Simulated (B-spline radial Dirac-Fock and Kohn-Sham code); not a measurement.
## Scattering functions of No

System: the free nobelium atom, configuration [Rn] 5f13 7s2 7p1 (an excited configuration).

Input of the calculation (task.json; shells as n, l, electrons):

```json
{"items": [{
  "Z": 102,
  "q": 0,
  "cfg": [[1, 0, 2], [2, 0, 2], [2, 1, 6], [3, 0, 2], [3, 1, 6], [3, 2, 10], [4, 0, 2], [4, 1, 6], [4, 2, 10], [4, 3, 14], [5, 0, 2], [5, 1, 6], [5, 2, 10], [5, 3, 13], [6, 0, 2], [6, 1, 6], [7, 0, 2], [7, 1, 1]],
  "A": 259,
  "rrms": 5.8989,
  "do": ["scatter"],
  "s": [0.0, 0.05, 0.1, 0.15, 0.2, 0.25, 0.3, 0.35, 0.4, 0.45, 0.5, 0.6, 0.7, 0.8, 0.9, 1.0, 1.1, 1.2, 1.4, 1.6, 1.8, 2.0, 2.5, 3.0, 3.5, 4.0, 5.0, 6.0],
  "pz": [0, 0.1, 0.2, 0.3, 0.4, 0.5, 0.6, 0.8, 1.0, 1.2, 1.4, 1.6, 1.8, 2.0, 2.5, 3.0, 4.0, 5.0, 7.0, 10.0, 15.0, 20.0, 30.0, 40.0, 60.0, 100.0],
  "hv_scatter": [1000, 8047.8, 10000, 20000, 50000, 100000, 500000, 1000000]
}]}
```

Launch: `python xray_run.py task.json out`

Model: Dirac-Fock densities. Program: a radial B-spline solver. f₀ is the Fourier transform of the spherical electron density, S the Waller-Hartree incoherent function, and s = sin θ/λ. The electron scattering factor follows from the Mott-Bethe formula f_e = 0.023934 Å⁻¹·(Z − f₀)/s².

| s (Å⁻¹) | f₀ | S | f_e (Å) |
| --- | --- | --- | --- |
| 0 | 102.000 | 0.000 | – |
| 0.05 | 100.223 | 2.213 | 17.015 |
| 0.1 | 96.407 | 5.865 | 13.387 |
| 0.15 | 92.044 | 9.351 | 10.590 |
| 0.2 | 87.437 | 12.598 | 8.713 |
| 0.25 | 82.692 | 15.560 | 7.394 |
| 0.3 | 77.971 | 18.282 | 6.390 |
| 0.35 | 73.440 | 20.871 | 5.580 |
| 0.4 | 69.216 | 23.371 | 4.904 |
| 0.45 | 65.351 | 25.767 | 4.332 |
| 0.5 | 61.850 | 28.046 | 3.844 |
| 0.6 | 55.832 | 32.288 | 3.069 |
| 0.7 | 50.881 | 36.209 | 2.497 |
| 0.8 | 46.734 | 39.842 | 2.067 |
| 0.9 | 43.200 | 43.190 | 1.737 |
| 1 | 40.138 | 46.292 | 1.481 |
| 1.1 | 37.441 | 49.190 | 1.277 |
| 1.2 | 35.022 | 51.891 | 1.113 |
| 1.4 | 30.779 | 56.632 | 0.870 |
| 1.6 | 27.095 | 60.473 | 0.700 |
| 1.8 | 23.877 | 63.613 | 0.577 |
| 2 | 21.134 | 66.317 | 0.484 |
| 2.5 | 16.348 | 72.122 | 0.328 |
| 3 | 13.744 | 77.049 | 0.235 |
| 3.5 | 12.052 | 81.068 | 0.176 |
| 4 | 10.562 | 84.183 | 0.137 |
| 5 | 7.893 | 88.509 | 0.090 |
| 6 | 6.107 | 91.451 | 0.064 |

f₀ starts at the number of electrons, 102, and has fallen to half at s ≈ 0.70 Å⁻¹. The sum of ⟨r²⟩ over the electrons is 108.2 bohr². It fixes the forward electron scattering factor, f_e(0) = (a₀/3)Σ⟨r²⟩ = 19.083 Å.
